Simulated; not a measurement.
All-electron atom: Fm2+ in [Rn] 5f12 (the NIST ground configuration). All-electron calculation, Dirac Kohn-Sham, BLYP, spin-unpolarised, spherical densities, finite nucleus; open shells fill j = l - 1/2 first; Fermi nuclear charge, rms radius 5.89 fm (estimated from 0.836 A^(1/3) + 0.57 fm). Program: a radial shooting solver on a logarithmic mesh with Libxc functionals.

Radial electron density D(r) = 4 pi r^2 rho(r):

```
   r/bohr * D(r) (the largest magnitude, 197, reaches the edge; | marks zero)
 0.001761 |                  *
 0.002067 |                      *
 0.002425 |                         *
 0.002846 |                             *
 0.003313 |                                 *
 0.003888 |                                    *
 0.004563 |                                        *
 0.005312 |                                          *
 0.006234 |                                            *
 0.007315 |                                             *
 0.008516 |                                            *
 0.009994 |                                           *
  0.01173 |                                         *
  0.01365 |                                       *
  0.01602 |                                       *
   0.0188 |                                        *
  0.02189 |                                          *
  0.02569 |                                               *
  0.03014 |                                                   *
  0.03509 |                                                      *
  0.04118 |                                                     *
  0.04833 |                                                  *
  0.05626 |                                              *
  0.06602 |                                            *
  0.07748 |                                               *
  0.09092 |                                                   *
   0.1058 |                                                      *
   0.1242 |                                                  *
   0.1458 |                                          *
   0.1697 |                                   *
   0.1991 |                                   *
   0.2337 |                                       *
    0.272 |                                       *
   0.3192 |                                *
   0.3746 |                      *
   0.4361 |                *
   0.5118 |              *
   0.6006 |             *
   0.6992 |            *
   0.8206 |         *
   0.9629 |       *
    1.121 |     *
    1.315 |   *
    1.544 |  *
    1.797 | *
    2.109 |*
    2.475 *
    2.904 *
    3.381 *
    3.968 *
    4.656 *
    5.421 *
    6.361 *
```

D(r) has 4 maxima, at r = 0.00743, 0.0371, 0.105, 0.255 bohr, and minima at 0.0160, 0.0655, 0.184 bohr, inside which lie 2.13, 10.80, 30.32 electrons.

Time and hardware: the run behind this took 0.2 s of wall time on one thread (processor not recorded).
